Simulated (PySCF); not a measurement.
Compound: C₆H₁₁P₃.
Z-matrix (Å and degrees, PBE0-D3(BJ)/def2-SVP geometry), rows numbered from 1:
```
P 
C   1  1.8687
P   2  1.8491  1  113.57
P   3  2.0392  2  109.19  1   -94.98
C   4  1.8173  3  107.04  2    -0.72
C   5  1.3457  4  127.72  3   -76.88
C   6  1.5034  5  111.89  4  -172.93
C   7  1.5359  6  102.76  5   -15.46
C   5  1.5167  4  121.30  3   111.76
H   1  1.4289  2   97.10  3    51.57
H   1  1.4312  2   97.62  3   -42.36
H   2  1.1005  1  107.30  3  -125.39
H   2  1.1026  1  106.68  3   118.92
H   6  1.0937  5  124.63  4     3.23
H   7  1.1069  6  109.85  5   103.81
H   7  1.1021  6  113.22  5  -137.68
H   8  1.1022  7  109.00  6   -91.64
H   8  1.0998  7  113.40  6   148.93
H   9  1.1016  5  113.10  4   -48.30
H   9  1.1058  5  109.45  4    70.06
```

All values: PBE0/pcSseg-1 (PySCF, non-relativistic), on one gas-phase PBE0-D3(BJ)/def2-SVP geometry that isn't relaxed in the solvent. The solvent is an IEF-PCM continuum (cavity from Bondi-type radii × 1.2). The model holds no explicit solvent molecules, cavitation or dispersion.

| run | E − E(gas) (kcal/mol) | HOMO (eV) | HOMO–LUMO gap (eV) | dipole (D) |
| --- | --- | --- | --- | --- |
| gas | 0.00 | -6.71 | 4.21 | 2.39 |
| P | -4.26 | -6.61 | 4.11 | 3.27 |
| Q | -3.04 | -6.63 | 4.14 | 3.01 |

Problem. The runs were made in chloroform and methanol. Which run belongs to which solvent?

Solution. P = methanol, Q = chloroform. The dielectric constants are 4.711 (chloroform), 32.61 (methanol), and the energy falls further as ε rises. In this model the ground state sees the solvent through ε alone.

Problem. How constant is the ratio of the lowering to (ε − 1)/(2ε + 1)?

Solution. 
```json
{"solvent": "chloroform", "(ε − 1)/(2ε + 1)": "0.356", "E − E(gas) (kcal/mol)": "-3.04", "ratio (kcal/mol)": "-8.5", "polarisation term (kcal/mol)": "-3.45"}
{"solvent": "methanol", "(ε − 1)/(2ε + 1)": "0.477", "E − E(gas) (kcal/mol)": "-4.26", "ratio (kcal/mol)": "-8.9", "polarisation term (kcal/mol)": "-5.10"}
```

The ratio changes by +4.5 % in size from chloroform to methanol. The polarisation term is half the interaction of the solute with the induced surface charges.

Cost: 3 timed runs behind this (PBE0/pcSseg-1 NMR shielding; inputs of 20 atoms) took 82 to 88 s of wall time each, on one thread (processor not recorded).
